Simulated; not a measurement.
All-electron atom: the berkelium ion Bk50+ in [Kr] 4d10 4f1 (the NIST ground configuration).

Method: Dirac Kohn-Sham, relativistic LDA (MacDonald-Vosko exchange, VWN5 correlation), spin-unpolarised, spherical densities, finite nucleus; open shells fill j = l - 1/2 first; Fermi nuclear charge, rms radius 5.82 fm (estimated from 0.836 A^(1/3) + 0.57 fm); computed with a radial shooting solver on a logarithmic mesh with Libxc functionals.

Energy parts (hartree):
| part | energy |
|---|---|
| total | -30401.1619 |
| kinetic | 38538.4017 |
| electron-nucleus | -75219.1178 |
| Hartree | 6608.5524 |
| exchange-correlation | -328.9982 |

Orbitals (lengths in bohr, moments of r in powers of bohr):
orbital  occ.  eigenvalue (hartree)  <1/r>
1s1/2       2             -4889.245  134.2
2s1/2       2             -1004.390  34.36
2p1/2       2             -974.6766  34.35
2p3/2       4             -794.1241  24.16
3s1/2       2             -322.5869  12.53
3p1/2       2             -308.9822  12.44
3p3/2       4             -266.0919  9.745
3d3/2       4             -244.8311  9.630
3d5/2       6             -236.3228  9.116
4s1/2       2             -140.7231  5.756
4p1/2       2             -134.5402  5.671
4p3/2       4             -121.0596  4.737
4d3/2       4             -111.4809  4.611
4d5/2       6             -108.8367  4.430
4f5/2       1             -97.27119  4.245
4f7/2       0             -96.44957  4.179

The highest occupied level is 4f5/2 at -2646.9 eV. Summed over all electrons, <r^2> = 2.253 bohr^2, which gives a Langevin (diamagnetic) susceptibility term of -1.78 x 10^-6 cm^3/mol.

Cost: the run behind this needed 0.1 s on one thread (processor not recorded).
